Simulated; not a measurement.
Results of a calculation; reference values are marked as such.
Neutral neptunium, configuration [Rn] 5f4 6d1 7s2.

Level of theory: scalar-relativistic Kohn-Sham, PBE, spin-polarised, spherical densities, point nucleus; open shells are filled with parallel spins first (spin-orbit coupling, left out, can overturn this in heavy ions) (a radial shooting solver on a logarithmic mesh with Libxc functionals).

Energy parts (eV):
total: -782801.39
kinetic: 926316.12
electron-nucleus: -1986745.84
Hartree: 290724.44
exchange-correlation: -13096.12

Orbitals (lengths in bohr, moments of r in powers of bohr; r(max) is where P^2 peaks; r(90%) holds 90 % of the orbital's charge):
1s up: occ. 1; eigenvalue (eV) -119229.9; <r> 0.01341; r(90%) 0.0249; r(max) 0.007952; <r^4> 1.841e-07
1s down: occ. 1; eigenvalue (eV) -119229.9; <r> 0.01341; r(90%) 0.0249; r(max) 0.007952; <r^4> 1.841e-07
2s up: occ. 1; eigenvalue (eV) -22385.68; <r> 0.05633; r(90%) 0.0881; r(max) 0.04745; <r^4> 0.00002509
2s down: occ. 1; eigenvalue (eV) -22385.66; <r> 0.05633; r(90%) 0.0881; r(max) 0.04745; <r^4> 0.00002509
2p up: occ. 3; eigenvalue (eV) -18511.42; <r> 0.05269; r(90%) 0.0862; r(max) 0.04071; <r^4> 0.00002317
2p down: occ. 3; eigenvalue (eV) -18511.40; <r> 0.05269; r(90%) 0.0862; r(max) 0.04071; <r^4> 0.00002317
3s up: occ. 1; eigenvalue (eV) -5672.971; <r> 0.1454; r(90%) 0.214; r(max) 0.1344; <r^4> 0.0008850
3s down: occ. 1; eigenvalue (eV) -5672.595; <r> 0.1454; r(90%) 0.214; r(max) 0.1344; <r^4> 0.0008849
3p up: occ. 3; eigenvalue (eV) -4601.093; <r> 0.1500; r(90%) 0.224; r(max) 0.1376; <r^4> 0.001067
3p down: occ. 3; eigenvalue (eV) -4600.699; <r> 0.1500; r(90%) 0.224; r(max) 0.1375; <r^4> 0.001067
3d up: occ. 5; eigenvalue (eV) -3690.605; <r> 0.1365; r(90%) 0.211; r(max) 0.1125; <r^4> 0.0008249
3d down: occ. 5; eigenvalue (eV) -3690.296; <r> 0.1365; r(90%) 0.211; r(max) 0.1125; <r^4> 0.0008248
4s up: occ. 1; eigenvalue (eV) -1455.899; <r> 0.3145; r(90%) 0.450; r(max) 0.2992; <r^4> 0.01779
4s down: occ. 1; eigenvalue (eV) -1455.645; <r> 0.3145; r(90%) 0.450; r(max) 0.2992; <r^4> 0.01779
4p up: occ. 3; eigenvalue (eV) -1106.128; <r> 0.3394; r(90%) 0.490; r(max) 0.3205; <r^4> 0.02490
4p down: occ. 3; eigenvalue (eV) -1105.918; <r> 0.3394; r(90%) 0.490; r(max) 0.3205; <r^4> 0.02489
4d up: occ. 5; eigenvalue (eV) -760.7209; <r> 0.3520; r(90%) 0.520; r(max) 0.3234; <r^4> 0.03121
4d down: occ. 5; eigenvalue (eV) -760.4906; <r> 0.3520; r(90%) 0.520; r(max) 0.3235; <r^4> 0.03119
4f up: occ. 7; eigenvalue (eV) -396.6158; <r> 0.3474; r(90%) 0.538; r(max) 0.2804; <r^4> 0.03542
4f down: occ. 7; eigenvalue (eV) -396.2486; <r> 0.3473; r(90%) 0.537; r(max) 0.2805; <r^4> 0.03533
5s up: occ. 1; eigenvalue (eV) -326.2500; <r> 0.6531; r(90%) 0.921; r(max) 0.6206; <r^4> 0.3180
5s down: occ. 1; eigenvalue (eV) -324.9858; <r> 0.6520; r(90%) 0.919; r(max) 0.6199; <r^4> 0.3156
5p up: occ. 3; eigenvalue (eV) -217.8224; <r> 0.7363; r(90%) 1.05; r(max) 0.6906; <r^4> 0.5275
5p down: occ. 3; eigenvalue (eV) -216.1319; <r> 0.7346; r(90%) 1.04; r(max) 0.6895; <r^4> 0.5227
5d up: occ. 5; eigenvalue (eV) -105.3369; <r> 0.8627; r(90%) 1.25; r(max) 0.7796; <r^4> 1.078
5d down: occ. 5; eigenvalue (eV) -103.1999; <r> 0.8603; r(90%) 1.25; r(max) 0.7776; <r^4> 1.068
5f up: occ. 4; eigenvalue (eV) -5.0925; <r> 1.398; r(90%) 2.27; r(max) 1.020; <r^4> 14.35
5f down: occ. 0; eigenvalue (eV) -2.7771; <r> 1.445; r(90%) 2.38; r(max) 1.017; <r^4> 20.20
6s up: occ. 1; eigenvalue (eV) -50.8128; <r> 1.434; r(90%) 2.04; r(max) 1.316; <r^4> 7.562
6s down: occ. 1; eigenvalue (eV) -48.4081; <r> 1.440; r(90%) 2.05; r(max) 1.318; <r^4> 7.732
6p up: occ. 3; eigenvalue (eV) -24.7129; <r> 1.775; r(90%) 2.56; r(max) 1.574; <r^4> 18.92
6p down: occ. 3; eigenvalue (eV) -22.6947; <r> 1.794; r(90%) 2.60; r(max) 1.582; <r^4> 19.99
6d up: occ. 1; eigenvalue (eV) -2.6480; <r> 3.145; r(90%) 4.99; r(max) 2.328; <r^4> 280.6
6d down: occ. 0; eigenvalue (eV) -1.6125; <r> 3.496; r(90%) 5.70; r(max) 2.429; <r^4> 495.0
7s up: occ. 1; eigenvalue (eV) -4.5547; <r> 3.935; r(90%) 5.76; r(max) 3.374; <r^4> 477.1
7s down: occ. 1; eigenvalue (eV) -3.8680; <r> 4.120; r(90%) 6.07; r(max) 3.495; <r^4> 587.2

The highest occupied level is 6d up at -2.648 eV. The configuration is held as typed, so some empty levels lie below it. The density falls to 0.001 e/bohr^3 at r = 5.31 bohr. Summed over all electrons, <r^2> = 102.4 bohr^2, which gives a Langevin (diamagnetic) susceptibility term of -81.1 x 10^-6 cm^3/mol. Spin moment in Bohr magnetons: 5.

Run time: the calculation behind this took 0.52 s of wall time on one thread (processor not recorded).
